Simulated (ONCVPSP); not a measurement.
Plane-wave convergence, ONCV potential for Cr

Cr (Z = 24), optimised norm-conserving Vanderbilt (ONCV), made with ONCVPSP 4.0.1 (PBEsol, scalar-relativistic). Core [Ne], reference 3s2 3p6 3d5 4s1. Waves: 3s+4s: rc 1.25 bohr, ncon 3, nbas 6, qcut 10 1/bohr, 2 projectors; 3p: rc 1.25 bohr, ncon 4, nbas 7, qcut 10.1 1/bohr, 1 projector; 3d: rc 2.05 bohr, ncon 4, nbas 9, qcut 8.6 1/bohr, 3 projectors, debl 0.6 Ha. Local part: polynomial inside 1.15 bohr (lpopt 5, dvloc0 -1 Ha). Core correction: Teter function, fcfact 5.75, rcfact 1.1.

For each optimised wave give the share of its norm inside rc, the residual kinetic energy above qcut (Ha) and the cutoffs (Ha) for errors of 10, 1, 0.1 and 0.01 mHa per electron.

```tsv
wave	norm inside rc	residual KE	10 mHa	1 mHa	0.1 mHa	0.01 mHa
3s	0.856	3.1e-06	26.3	34.4	40.7	46.2
4s	0.027	2.9e-07	15.2	27.6	36.0	42.2
3p	0.795	3.2e-07	20.3	26.2	31.1	35.0
3d	0.784	4.0e-06	21.4	25.8	29.6	33.8
d projector 2	0.143	2.4e-07	20.4	25.5	29.6	32.7
d projector 3	0.119	7.7e-07	21.3	26.6	30.8	33.8
```

The occupied waves need 34 Ha and 41 Ha for 1 and 0.1 mHa. Note: ghosts flagged at negative energy: d at -966.8 eV; no localised positive-energy state flagged. A true bound ghost makes a file unfit for plane-wave use. 1 of 4 tests not solved or not reliable.

The ONCVPSP run behind this took 4.1 s of wall time on one thread (processor not recorded).
